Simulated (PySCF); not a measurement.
A calculated (PBE, PySCF 2.14, x2c-TZVPPall with one added diffuse shell each of s, p, d, f type, scalar relativity by spin-free X2C-1e) atom or ion has these occupied shells.

```csv
shell,electrons,orbital energy (eV),"rms radius, mean of both spins (bohr)"
1s α,1,-92865.7,0.0175
1s β,1,-92865.7,0.0175
2s α,1,-16757.4,0.0706
2s β,1,-16757.4,0.0706
2p α,3,-14378.4,0.0654
2p β,3,-14378.4,0.0654
3s α,1,-4067.7,0.180
3s β,1,-4067.7,0.180
3p α,3,-3386.5,0.183
3p β,3,-3386.5,0.183
3d α,5,-2675.5,0.168
3d β,5,-2675.4,0.168
4s α,1,-945.66,0.393
4s β,1,-945.63,0.393
4p α,3,-721.04,0.420
4p β,3,-721.01,0.420
4d α,5,-457.28,0.445
4d β,5,-457.24,0.445
4f α,7,-172.51,0.468
4f β,7,-172.47,0.468
5s α,1,-170.94,0.858
5s β,1,-170.86,0.858
5p α,3,-106.64,0.976
5p β,3,-106.56,0.976
5d α,5,-33.113,1.27
5d β,5,-32.883,1.27
6s α,1,-17.227,2.19
6s β,1,-16.109,2.19
6p α,3,-6.160,3.01
6p β,1,-5.005,3.01
```

Task: Name the element and its charge.

Result: Po (polonium, neutral), in [Xe] 4f14 5d10 6s2 6p4, high-spin 3P determinant.
